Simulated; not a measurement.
All-electron atom: At V in [Hg] 6p1.

All-electron calculation, Dirac Kohn-Sham, PBE, spin-unpolarised, spherical densities, finite nucleus; open shells fill j = l - 1/2 first; Fermi nuclear charge, rms radius 5.5391 fm. Program: a radial shooting solver on a logarithmic mesh with Libxc functionals.

Energy parts (hartree):
| part | energy |
|---|---|
| total | -22916.1555 |
| kinetic | 27017.4284 |
| electron-nucleus | -58150.7562 |
| Hartree | 8631.4729 |
| exchange-correlation | -414.3006 |

Orbitals (lengths in bohr, moments of r in powers of bohr):
| orbital | occ. | eigenvalue (hartree) | <r> | small-component weight |
|---|---|---|---|---|
| 1s1/2 | 2 | -3517.411 | 0.01529 | 1.06e-01 |
| 2s1/2 | 2 | -638.3827 | 0.06359 | 2.46e-02 |
| 2p1/2 | 2 | -614.3018 | 0.05196 | 2.48e-02 |
| 2p3/2 | 4 | -518.7635 | 0.06126 | 2.15e-02 |
| 3s1/2 | 2 | -156.9011 | 0.1653 | 8.34e-03 |
| 3p1/2 | 2 | -145.9168 | 0.1559 | 8.30e-03 |
| 3p3/2 | 4 | -124.3800 | 0.1728 | 7.36e-03 |
| 3d3/2 | 4 | -106.3768 | 0.1498 | 7.25e-03 |
| 3d5/2 | 6 | -101.8473 | 0.1548 | 7.00e-03 |
| 4s1/2 | 2 | -38.12442 | 0.3632 | 2.92e-03 |
| 4p1/2 | 2 | -33.28989 | 0.3632 | 2.82e-03 |
| 4p3/2 | 4 | -27.91129 | 0.3982 | 2.46e-03 |
| 4d3/2 | 4 | -20.04560 | 0.4000 | 2.26e-03 |
| 4d5/2 | 6 | -19.04234 | 0.4110 | 2.17e-03 |
| 4f5/2 | 6 | -8.79351 | 0.4148 | 1.81e-03 |
| 4f7/2 | 8 | -8.55474 | 0.4207 | 1.78e-03 |
| 5s1/2 | 2 | -8.35295 | 0.7892 | 8.36e-04 |
| 5p1/2 | 2 | -6.62302 | 0.8342 | 7.47e-04 |
| 5p3/2 | 4 | -5.52551 | 0.9190 | 6.31e-04 |
| 5d3/2 | 4 | -3.05261 | 1.090 | 4.48e-04 |
| 5d5/2 | 6 | -2.90605 | 1.124 | 4.24e-04 |
| 6s1/2 | 2 | -2.10909 | 1.815 | 1.81e-04 |
| 6p1/2 | 1 | -1.65897 | 2.041 | 1.43e-04 |
| 6p3/2 | 0 | -1.48868 | 2.236 | 1.21e-04 |
| 7s1/2 | 0 | -0.89363 | 3.652 | 5.84e-05 |
| 5f5/2 | 0 | -0.81839 | 2.319 | 9.91e-05 |
| 5f7/2 | 0 | -0.81192 | 2.350 | 9.60e-05 |

The highest occupied level is 6p1/2 at -45.143 eV. Summed over all electrons, <r^2> = 39.55 bohr^2, which gives a Langevin (diamagnetic) susceptibility term of -31.3 x 10^-6 cm^3/mol.

The run behind this needed 0.24 s of wall time on one thread (processor not recorded).
